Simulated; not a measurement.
Reactions of BrGeH (`[GeH][Br]`).

Computed with an electronic-structure code on PBE0-D4/def2-TZVP structures; ΔE is electronic, products minus reactants. CCSD(T)/CBS adds triple-zeta CCSD(T) − MP2 to the extrapolated MP2 energy (def2 sets, frozen cores). This one scheme is used for every species, atoms too. DFT in def2-TZVPP. No spin–orbit coupling; open shells (•) take unrestricted orbitals. Spin–orbit coupling would lower the free atoms: clearly for Br, Ge. Bonds to Br, Ge are less sure, by a few kJ/mol each and by 10 to 20 or more in all where they break to atoms, as the def2 sets lack core-valence functions. Scalar relativity is left out up to krypton. Each species was taken in one conformer, which may not be the lowest.

| reaction | CCSD(T)/CBS(def2) (kJ/mol) |
| --- | --- |
| `[GeH][Br]` + `[CH3][Al]([Br])[Br]` → `[Br][Ge][Br]` + `[CH3][AlH][Br]` | 23 |
| `[GeH][Br]` + CH₃OH → `C[O][GeH]` + HBr | ? |
| `[GeH][Br]` → Br• + Ge• + H• | ? |
| `[GeH][Br]` + `C[S][Ge][OH]` → `C[S][GeH]` + `[OH][Ge][Br]` | -34 |
| `[GeH][Br]` + NH₃ → `[NH2][GeH]` + HBr | 52 |
| `[GeH][Br]` + HCl → `[Cl][GeH]` + HBr | 12 |
| `[GeH][Br]` + H₂ → `[GeH2]` + HBr | 119 |
| `[GeH][Br]` + `O[SiH3]` → `[SiH3][O][GeH]` + HBr | 40 |
| `[GeH][Br]` + `N[SiH](O)F` → `[OH][Ge][Br]` + `N[SiH2]F` | 4 |
| `[GeH][Br]` + H₂S → `[SH][GeH]` + HBr | ? |

Q: Fill in the missing values. (An estimate is asked.)

A: The calculation gave: `[GeH][Br]` + CH₃OH → `C[O][GeH]` + HBr: +41.9 kJ/mol; `[GeH][Br]` → Br• + Ge• + H•: +660.2 kJ/mol; `[GeH][Br]` + H₂S → `[SH][GeH]` + HBr: +22.1 kJ/mol.

Largest T1 diagnostic: 0.016, for `C[O][GeH]`.

Wall times of runs on species here (2 to 8 atoms): PBE0-D4/def2-TZVPP single point (22 runs), 0.05 to 7.5 s each; PBE0-D4/def2-TZVP vibrational analysis (21 runs), 0.15 s to 1.8 min each. They ran on 2 to 4 threads of various AMD EPYC and Arm Neoverse processors (where recorded). Some hosts were shared, so the times are rough. The program was a development build.
